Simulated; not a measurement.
The tin ion Sn3+, 47 electrons, occupied as [Kr] 4d9.75 5s1 5d0.25 (fractional occupations, a model configuration).

Method: scalar-relativistic Kohn-Sham, PBE, spin-polarised, spherical densities, finite nucleus; open shells are filled with parallel spins first (spin-orbit coupling, left out, can overturn this in heavy ions); Fermi nuclear charge, rms radius 4.6519 fm; computed with a radial shooting solver on a logarithmic mesh with Libxc functionals.

Energy parts (eV):
part                       energy
total                 -168024.416
kinetic                175424.279
electron-nucleus      -404806.639
Hartree                 65817.071
exchange-correlation    -4459.127

Orbitals (lengths in bohr, moments of r in powers of bohr; <r^-3> diverges for s and p1/2; r(max) is where P^2 peaks; r(90%) holds 90 % of the orbital's charge):
orbital  occ.  eigenvalue (eV)  r(90%)  <r^-3>   r(max)
1s up       1        -29045.24  0.0522       -  0.01878
1s down     1        -29045.19  0.0522       -  0.01878
2s up       1        -4412.504   0.194       -   0.1061
2s down     1        -4412.412   0.194       -   0.1061
2p up       3        -3964.587   0.178    4696  0.08494
2p down     3        -3964.509   0.178    4696  0.08494
3s up       1        -877.6929   0.499       -   0.3075
3s down     1        -877.6163   0.499       -   0.3075
3p up       3        -731.3014   0.507   869.6   0.3009
3p down     3        -731.2188   0.507   869.6   0.3009
3d up       5        -505.9259   0.496   119.6   0.2511
3d down     5        -505.8260   0.496   119.6   0.2511
4s up       1        -166.1586    1.18       -   0.7453
4s down     1        -165.8202    1.18       -   0.7453
4p up       3        -121.8572    1.30   157.2   0.7878
4p down     3        -121.4829    1.30   157.5   0.7878
4d up       5         -57.5867    1.66   14.98   0.8837
4d down  4.75         -57.0387    1.65   15.13   0.8826
5s up       1         -37.7674    3.01       -    1.880
5s down     0         -36.3844    3.00       -    1.875
5p up       0         -28.3566    3.54   18.91    2.172
5p down     0         -26.9098    3.51   19.11    2.172
5d up    0.25         -16.6342    5.00   1.461    3.056
6s up       0         -15.8854    6.15       -    4.236
4f up       0         -11.1952    5.93  0.1100    3.383

The highest occupied level is 5d up at -16.634 eV. The configuration is held as typed, so some empty levels lie below it. The density falls to 0.001 e/bohr^3 at r = 3.57 bohr. Spin moment in Bohr magnetons: 1.5.

Timing: the calculation behind this took 0.25 s of wall time on one thread (processor not recorded).
